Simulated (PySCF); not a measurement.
Vertical excitations of a molecule C2H5FO2Si from PySCF with TDA-LC-ωPBE/def2-SVPD, as energy in eV (oscillator strength): 7.55 (0.005), 8.31 (0.022), 8.77 (0.039), 8.97 (0.012), 9.04 (0.025), 9.17 (0.000), 9.29 (0.115), 9.41 (0.002), 9.44 (0.112), 9.59 (0.054). Lowest triplet (TDA): 6.86 eV. The structure is a stationary point at B3LYP-D3(BJ)/def2-SVP. The values are those of a single conformer.

Identify the compound among the candidates.
A. CC(=O)O[SiH2]F
B. O=CC[Si@H](O)F
C. C[Si]1(F)OCO1
D. FC1([SiH3])OCO1

D, FC1([SiH3])OCO1
